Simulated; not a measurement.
Saddle point of C₆H₁₆BN, closed shell (C₆H₁₆BN ([CH3][B]([CH3])[NH][C]([CH3])([CH3])[CH3]) → C₂H₈BN ([CH3][B]([CH3])[NH2]) + C₄H₈ (C=C(C)C); bonds formed: N2–H7; bonds broken: N2–C3, C6–H7), PBE0-D4/def2-TZVP structure:

```xyz
24
angstrom
B 0.6609 1.2138 0.9263
N -0.4208 0.7568 0.1400
C -0.7989 -1.1149 -0.8687
C 0.5871 -1.5238 -1.2118
C -1.6200 -0.5336 -1.9645
C -1.4545 -1.6513 0.2671
H -1.1112 -0.4173 0.6067
C 1.7185 0.1823 1.5139
C 0.8536 2.7474 1.2803
H -1.0098 1.4981 -0.2294
H 1.1745 -1.7532 -0.3260
H 0.5020 -2.4456 -1.8031
H 1.1023 -0.7745 -1.8104
H -1.0573 0.1737 -2.5719
H -2.5206 -0.0568 -1.5778
H -1.9384 -1.3661 -2.6047
H -2.5356 -1.7338 0.2373
H -0.9245 -2.3828 0.8664
H 1.3065 -0.8100 1.7163
H 2.5394 0.0468 0.7973
H 2.1805 0.5467 2.4356
H 0.7284 2.9026 2.3590
H 1.8760 3.0752 1.0566
H 0.1619 3.4200 0.7654
```

Energies are electronic, without zero-point energy. Barriers and step energies count from the start structure reached by relaxing down the imaginary mode; all methods use the PBE0-D4 structures, on which another method's saddle can fall below an end. Computed with an electronic-structure code (basis: def2-TZVPP, with def2-QZVPP for the basis limit); correlated methods freeze the cores. B3LYP uses VWN-RPA correlation. Extrapolation: Hartree–Fock as exp(−7.88 √X), correlation as X^−2.97.

```
      method  barrier (kcal/mol)  step energy (kcal/mol)
       SPW92               76.51                   19.46
      PBE-D4               75.15                   10.92
     BLYP-D4               74.18                    6.76
   r2SCAN-D4               78.74                   11.63
      B97M-V                   ?                   10.80
     PBE0-D4               83.19                   13.45
    B3LYP-D4               80.89                    8.80
  r2SCAN0-D4               84.79                   13.46
    BHLYP-D4                   ?                   10.98
CAM-B3LYP-D4               85.85                   11.23
     wB97X-V               88.26                   14.21
     wB97M-V               85.59                   12.31
      B2PLYP               83.18                    8.78
    PBE-QIDH                   ?                   15.17
  RPA on PBE               86.58                   12.93
          HF               96.58                    5.10
         MP2               87.56                   14.17
        CCSD               91.06                   12.04
     CCSD(T)               87.58                   12.48
```

Problem. Fill in the withheld barriers. (Judge from chemistry; the value comes from the calculation.)

Solution. Computed: BHLYP-D4 89.21; B97M-V 82.14; PBE-QIDH 88.24 kcal/mol. Each is the energy of the saddle less that of the start structure, by the same method.

For comparison, the barrier by CCSD(T) at an estimated basis limit (MP2 extrapolated from triple and quadruple zeta, plus CCSD(T) − MP2 in triple zeta) is 87.35 kcal/mol.

The T1 diagnostic stays at or below 0.015.

Labels in which every atom is bracketed show which atoms are joined, not bond orders.

For scale, one of the runs: CCSD(T)/def2-TZVPP, 472 basis functions (an equivalent command: `dft run in.yaml --threads 6 --backend cuda`). Time: 33 s of wall clock on 6 CPU threads and a share of one NVIDIA H100; the host was shared. Peak host memory: 1 GiB.
